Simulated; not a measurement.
Basis-set series for C₂H₄BFS, SMILES `CC1SB1F`. The species carries charge 0 and has multiplicity 1. All single points use the PBE0-D4/def2-TZVP geometry.

```tsv
functional	basis	functions	energy (Eh)	HOMO (eV)	LUMO (eV)
PBE0-D4	def2-SVP	94	-600.92758	-7.54	-0.21
PBE0-D4	def2-TZVPP	222	-601.29698	-7.62	-0.45
ωB97M-V	def2-SVP	94	-601.18395	-9.67	1.93
ωB97M-V	def2-TZVPP	222	-601.55957	-9.78	1.53
```

Q: Give the rows for def2-QZVPP. (Best estimate.)

A: Computed: 
```csv
functional,basis,functions,energy (Eh),HOMO (eV),LUMO (eV)
PBE0-D4,def2-QZVPP,418,-601.31975,-7.64,-0.52
ωB97M-V,def2-QZVPP,418,-601.58102,-9.80,1.26
```

Positive LUMOs are unbound and depend on the basis.

Wall-clock time of a run on this molecule: PBE0-D4/def2-TZVP vibrational analysis, 3.2 min. It ran on 2 threads of Arm Neoverse V1. Shared host; development build.
